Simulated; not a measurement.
Isolated molecules relaxed with PBE0-D4/def2-TZVP; ΔE leaves out vibrations. CCSD(T)/CBS adds triple-zeta CCSD(T) − MP2 to the extrapolated MP2 energy (def2 sets, frozen cores). This one scheme is used for every species. Double bonds are as drawn, so ΔE can hold a change between cis and trans. DFT in def2-TZVPP. For Ga outer-core shells are correlated without core-valence functions, which leaves a few kJ/mol of doubt a bond. Scalar relativity is left out up to krypton. One conformer a species, not always the lowest.

Consider the ligand exchange at the Si–N bond: `N[SiH2][GaH2]` + `B/C=C/O` → `B/C=C\O[SiH2][GaH2]` + NH₃.

Task: Is it downhill or uphill in electronic energy at CCSD(T)/CBS, and by how much? (Best estimate.)

Result: the program gave: Downhill: ΔE = -17.2 kJ/mol.

Task: What do these levels give: PBE-D4, r2SCAN-D4, PBE, PBE0, SCS-MP2/def2-QZVPP, CCSD/CBS(def2)? (Best estimate.)

Result: Computed: PBE-D4 -10.2, r2SCAN-D4 -12.3, PBE -5.9, PBE0 -6.3, SCS-MP2/def2-QZVPP -18.1, CCSD/CBS(def2) -16.6 kJ/mol.

Largest T1 diagnostic among the species: 0.014.

The D4 term adds −6.5 kJ/mol with B3LYP and −4.1 kJ/mol with PBE0; it sums over pairs of atoms, weighted by their polarisabilities, and B3LYP, whose exchange is more repulsive, gets the larger term.

B3LYP here is the variant with VWN-RPA as its local correlation; programs differ in this.

Wall-clock times of runs on species here (4 to 14 atoms): PBE-D4/def2-TZVPP single point (4 runs), 1.1 to 3.1 s each on 2 threads, plus one NVIDIA H100 GPU for one of the runs; PBE0-D4/def2-TZVP vibrational analysis (3 runs), 7.5 s to 2.1 min each on 2 threads, plus one NVIDIA H100 GPU for one of the runs. They ran on AMD EPYC 7R13 or Arm Neoverse V2. The hosts and some GPUs were shared with other jobs. The program was a development build.
